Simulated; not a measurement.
Consider the formal exchange of groups at the Si–C bond: `O[SiH2]C#C[SiH2]O` + `[CH3][ZnH]` → `O[SiH2][CH2][ZnH]` + `C#C[SiH2]O`.

Computed with an electronic-structure code on PBE0-D4/def2-TZVP structures; ΔE is electronic, products minus reactants. CCSD(T)/CBS adds triple-zeta CCSD(T) − MP2 to the extrapolated MP2 energy (def2 sets, frozen cores). DFT in def2-TZVPP. B3LYP here is the variant with VWN-RPA as its local correlation; programs differ in this. Scalar relativity is left out up to krypton. Each species was taken in one conformer, which may not be the lowest.

`O[SiH2]C#C[SiH2]O`:

Cartesian coordinates in Å:
```
O -1.307 0.871 -2.881
Si -0.673 1.716 -1.626
C -0.175 0.603 -0.259
C 0.132 -0.140 0.652
Si 0.630 -1.252 2.019
O 1.464 -2.549 1.459
H -2.027 0.266 -2.697
H -1.643 2.686 -1.057
H 0.515 2.413 -2.159
H 1.432 -0.435 2.965
H -0.573 -1.794 2.684
H 2.226 -2.386 0.901
```

`[CH3][ZnH]`:

Cartesian coordinates in Å:
```
C 0.153 0.622 0.302
Zn -0.267 -1.083 -0.526
H 0.141 0.543 1.392
H 1.146 0.970 0.003
H -0.571 1.388 0.014
H -0.602 -2.439 -1.185
```

`O[SiH2][CH2][ZnH]`:

```xyz
10

O     1.107    1.044   -0.282
Si    0.907   -0.554    0.181
C    -0.918   -0.736    0.191
Zn   -1.527    1.063   -0.338
H     1.988    1.410   -0.369
H     1.610   -1.428   -0.803
H     1.553   -0.751    1.510
H    -1.275   -1.479   -0.526
H    -1.314   -0.993    1.176
H    -2.132    2.423   -0.740
```

`C#C[SiH2]O`:

```xyz
8

C    -1.526    1.197   -0.953
C    -0.736    0.399   -0.511
Si    0.481   -0.795    0.150
O     1.158   -0.247    1.541
H    -2.229    1.897   -1.343
H     1.495   -1.016   -0.912
H    -0.198   -2.061    0.496
H     1.554    0.626    1.533
```

| level | ΔE (kJ/mol) | difference from CCSD(T)/CBS |
| --- | --- | --- |
| PBE-D4 | 18.3 | 3.5 |
| r2SCAN-D4 | 17.1 | 2.3 |
| PBE0-D4 | 15.6 | 0.8 |
| B3LYP-D4 | 21.1 | 6.3 |
| ωB97M-V | 12.4 | -2.4 |
| PBE | 21.0 | 6.2 |
| B3LYP | 25.7 | 10.9 |
| HF/def2-TZVPP | 23.2 | 8.4 |
| MP2/def2-TZVPP | 18.0 | 3.2 |
| SCS-MP2/def2-TZVPP | 20.2 | 5.4 |
| CCSD(T)/def2-TZVPP | 15.5 | 0.7 |
| HF/def2-QZVPP | 23.7 | 8.9 |
| MP2/def2-QZVPP | 17.8 | 3.0 |
| SCS-MP2/def2-QZVPP | 20.2 | 5.4 |
| HF/CBS(def2) | 23.8 | 9.0 |
| MP2/CBS(def2) | 17.3 | 2.5 |
| CCSD(T)/CBS | 14.8 | 0 |

Largest T1 diagnostic among the species: 0.014.

From PBE to PBE0 (25 % exact exchange), in def2-TZVPP and without D4, ΔE moves by −3.3 kJ/mol. In def2-TZVPP, CCSD(T) changes the Hartree–Fock value by −7.7 kJ/mol (the triples alone add −0.3 kJ/mol) and MP2 changes it by −5.2 kJ/mol. The D4 term adds −4.6 kJ/mol with B3LYP and −2.1 kJ/mol with PBE0; it sums over pairs of atoms, weighted by their polarisabilities, and B3LYP, whose exchange is more repulsive, gets the larger term.

CCSD(T)/CBS has its own doubt, a few kJ/mol, so smaller differences from it don't rank the levels.

Wall-clock times of runs on species here (6 to 12 atoms): PBE-D4/def2-TZVPP single point (4 runs), 0.9 to 3.6 s each; B3LYP-D4/def2-TZVPP single point (4 runs), 1.4 to 8 s each; B97M-V/def2-TZVPP single point (3 runs), 3.1 to 12 s each; wB97M-V/def2-TZVPP single point (4 runs), 3.4 to 19 s each; MP2/def2-QZVPP single point (2 runs), 16 to 55 s each; CCSD(T)/def2-TZVPP single point (2 runs), 51 s to 7 min each. They ran on 2 to 4 threads of Arm Neoverse V1 or Arm Neoverse V2 (where recorded). Some hosts were shared, so the times are rough. The program was a development build.
